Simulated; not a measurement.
**Abstraction of H: MgH(SH) + B(SiH2)(SiH3)2 → MgSH + B(SiH3)3**

Species: MgH(SH), singlet; B(SiH2)(SiH3)2, doublet; MgSH `[Mg][SH]`, doublet; B(SiH3)3, singlet. A radical takes H: the energy is the difference in strength between the Mg–H bond broken and the Si–H bond made.

Shapes, held fixed at every level: PBE0-D4/def2-TZVP. Programs: an electronic-structure code. The zero-point and thermal change to 298 K, harmonic and unscaled (PBE0-D4/def2-TZVP), is +6.7 kJ/mol.

**Question.** Estimate ΔH(298 K) of this reaction.

**Answer.** The highest level, CCSD(T)/def2-TZVPP, gives ΔH(298 K) = -26.1 kJ/mol; the levels span -51.9 to -19.9. The column of differences is taken from that level and isn't an error. No measured value is set beside it here. Open shells run unrestricted. Outer-core shells of Mg are correlated, in sets that cover them unevenly. Core time is wall time times threads, on shared x86 and Arm servers, and rough.

```tsv
level	kind	ΔH(298 K) (kJ/mol)	less CCSD(T)/def2-TZVPP	core time (sum over the molecules)
HF/def2-TZVPP	Hartree–Fock	-51.9	-25.8	–
SPW92/def2-TZVPP	LDA	-25.3	+0.8	25 s
PBE-D4/def2-TZVPP	GGA	-20.9	+5.2	35 s
r2SCAN-D4/def2-TZVPP	meta-GGA	-19.9	+6.2	57 s
B3LYP-D4/def2-TZVPP	global hybrid	-23.9	+2.2	58 s
r2SCAN0-D4/def2-TZVPP	global hybrid	-22.4	+3.7	68 s
CCSD(T)/def2-TZVPP	coupled cluster or CI	-26.1	0.0	6.7 min
```

Cost: 28 timed runs behind this (inputs of 3 to 13 atoms) took 0.4 s to 9 min of wall time each (median 3.7 s), on 2 to 4 threads of Arm Neoverse V2 (where recorded), plus one NVIDIA H100 GPU for one of the runs. Some hosts and some GPUs were shared with other jobs. The program was a development build.
